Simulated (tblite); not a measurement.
Compound: C5H8ClSi (doublet state).
Numbering: `[CH2:1]=[C:2]1[CH2:3][C@H:4]([CH2:5][Cl:6])[SiH:7]1` (hydrogens: H8, H9 on C1; H10, H11 on C3; H12 on C4; H13, H14 on C5; H15 on Si7)

A start from a force field or distance geometry was refined with GFN2-xTB geometry optimisation, gas phase in tblite 0.8.0. Values at the start:

```
coordinate    start
     C1=C2  1.337 Å
     C1–H8  1.074 Å
     C1–H9  1.072 Å
     C2–C3  1.477 Å
    C2–Si7  1.852 Å
     C3–C4  1.529 Å
    C3–H10  1.131 Å
    C3–H11  1.093 Å
     C4–C5  1.493 Å
    C4–Si7  1.867 Å
    C4–H12  1.092 Å
    C5–Cl6  1.804 Å
    C5–H13  1.098 Å
    C5–H14  1.126 Å
   Si7–H15  1.495 Å
  C1–C2–C3   139.6°
 C1–C2–Si7   133.7°
  C2–C3–C4    85.8°
 C2–Si7–C4    66.8°
 C3–C2–Si7    86.7°
  C3–C4–C5   110.1°
 C3–C4–Si7    84.6°
 C4–C5–Cl6   104.8°
```

Q: How do these coordinates change at the GFN2-xTB level?

A: 
```
coordinate  GFN2-xTB (Å or °)  change
    C4–Si7              1.938  +0.071
    C3–H10              1.090  -0.041
     C2–C3              1.514  +0.037
    C5–H14              1.090  -0.036
   Si7–H15              1.463  -0.032
    C2–Si7              1.876  +0.024
     C3–C4              1.543  +0.014
     C1=C2              1.326  -0.011
     C4–C5              1.503  +0.010
     C1–H9              1.080  +0.008
    C5–H13              1.090  -0.008
     C1–H8              1.077  +0.003
    C3–H11              1.090  -0.003
    C4–H12              1.090  -0.002
    C5–Cl6              1.804   0.000
  C2–C3–C4              100.5   +14.7
  C1–C2–C3              128.3   -11.3
 C2–Si7–C4               76.1    +9.3
 C4–C5–Cl6              111.5    +6.7
 C3–C2–Si7               93.3    +6.6
 C3–C4–Si7               90.0    +5.4
 C1–C2–Si7              138.3    +4.6
  C3–C4–C5              114.2    +4.1
```

The energy falls by 1.411 eV over 101 L-BFGS steps, the largest force on an atom goes from 4.01 to 0.009 eV/Å, and the atoms move by 0.978 Å rms after alignment. The bond that changes most is C4–Si7 (ends: carbon bonded to 2 C, Si and H; silicon bonded to 2 C and H), which lengthens by 0.071 Å. Bonds longer at the end by more than 0.005 Å: 6 of 15; shorter: 5. Among the dihedrals that turn most is H10–C3–C4–H12, from -171° to 119°. Rotational constants go from 3862, 1056, 883.1 to 3817, 944.6, 801.7 MHz.

Its GFN2-xTB frequencies are all real (lowest 44 cm⁻¹). 3 starts were optimised and ended at 0.00, 0.00 and 0.34 kcal/mol (GFN2-xTB); the lowest of these is shown.

One conformer stands for the species.

The numbers are calculated, not measured.

Wall-clock times with 15 atoms in the input: GFN2-xTB harmonic vibrations run, 0.45 s; GFN2-xTB geometry optimisation, 0.63 s. They ran on one thread of Arm Neoverse V2. The times give a sense of scale, and aren't a controlled comparison. The hosts were shared, so the times are rough.
